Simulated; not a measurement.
Problem. Ionisation of the nobelium ion No2+, [Rn] 5f14, to [Rn] 5f13 as the strength of local exchange is varied. Calculated with a radial shooting solver on a logarithmic mesh with Libxc functionals: scalar-relativistic Kohn-Sham, Slater X-alpha exchange (alpha = 2/3 is LDA exchange), no correlation, spin-polarised, spherical densities, finite nucleus; Fermi nuclear charge, rms radius 5.9 fm (estimated from 0.836 A^(1/3) + 0.57 fm).

| alpha | E(No2+) (hartree) | exchange (hartree) | IE (eV) | -e of the level emptied (eV) | <r> of it (bohr) |
|---|---|---|---|---|---|
| 0.649 | -36497.9651 | -528.3013 | 26.692 | 19.179 (5f) | 1.056 |
| 0.667 | -36512.7690 | -543.1898 | 27.148 | 19.595 (5f) | 1.052 |
| 0.685 | -36527.5793 | -558.0910 | 27.608 | 20.015 (5f) | 1.048 |
| 0.798 | -36620.7024 | -651.9257 | 30.587 | 22.756 (5f) | 1.027 |
| 0.808 | -36628.9556 | -660.2536 | 30.858 | 23.007 (5f) | 1.025 |
| 0.812 | -36632.2574 | -663.5858 | 30.967 | 23.108 (5f) | 1.025 |
| x | -36631.4319 | -662.7527 | 30.940 | 23.083 (5f) | 1.025 |

Which alpha was used in the last row?

Solution. alpha = 0.811. NIST Atomic Spectra Database: 25.8 +/- 0.4 eV (semi-empirical). The central value is not met in this range of alpha. Open shells are spherical and high-spin; term and fine-structure splittings are not resolved. Spin-orbit splitting is averaged out at the scalar-relativistic level.

Beside tabulated values, note that scalar-relativistic runs lack spin-orbit coupling.

Timing: 14 timed runs behind this took 0.26 to 0.28 s of wall time each (median 0.26 s), on one thread (processor not recorded).
